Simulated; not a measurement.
Reactions of C2H6Cl2Si (`CC([SiH3])(Cl)Cl`).

Computed with an electronic-structure code on PBE0-D4/def2-TZVP structures; ΔE is electronic, products minus reactants. CBS: MP2 limit from def2 TZ/QZ plus the TZ coupled-cluster correction, frozen cores. This one scheme is used for every species, atoms too. DFT in def2-TZVPP. B3LYP here is the variant with VWN-RPA as its local correlation; programs differ in this. No spin–orbit coupling; open shells (•) take unrestricted orbitals. Spin–orbit coupling would lower the free atoms: a little for C, Cl, Si. One conformer a species, not always the lowest.

| reaction | CCSD(T)/CBS(def2) (eV) |
| --- | --- |
| `CC([SiH3])(Cl)Cl` → `Cl[C]Cl` + `C[SiH3]` | 3.14 |
| `CC([SiH3])(Cl)Cl` + `OC(F)[SiH3]` → `FC([SiH3])O[SiH3]` + `CC(Cl)Cl` | ? |
| `CC([SiH3])(Cl)Cl` + `O=C[SiH](O)Cl` → `O=C([SiH3])[SiH](O)Cl` + `CC(Cl)Cl` | ? |
| `CC([SiH3])(Cl)Cl` → 2 C• + 2 Cl• + 6 H• + Si• | 38.07 |
| `CC([SiH3])(Cl)Cl` → `C[SiH](Cl)CCl` | -2.19 |
| `CC([SiH3])(Cl)Cl` → `[SiH3]C(Cl)Cl` + `[CH2]` (triplet) | 4.68 |
| `CC([SiH3])(Cl)Cl` + `C#COC` → `C#COC[SiH3]` + `CC(Cl)Cl` | 0.11 |

Problem. Fill in the missing values. (An estimate is asked.)

Solution. The calculation gave: `CC([SiH3])(Cl)Cl` + `OC(F)[SiH3]` → `FC([SiH3])O[SiH3]` + `CC(Cl)Cl`: -0.96 eV; `CC([SiH3])(Cl)Cl` + `O=C[SiH](O)Cl` → `O=C([SiH3])[SiH](O)Cl` + `CC(Cl)Cl`: +0.05 eV.

Largest T1 diagnostic: 0.020, for `Cl[C]Cl`.

Wall times of runs on species here (3 to 12 atoms): PBE0-D4/def2-TZVPP single point (13 runs), 0.5 to 4.4 s each; PBE0-D4/def2-TZVP vibrational analysis (10 runs), 1.9 s to 3.9 min each. They ran on 2 to 4 threads of various AMD EPYC, Arm Neoverse and Intel Xeon processors (where recorded). Some hosts were shared, and the program was a development build.
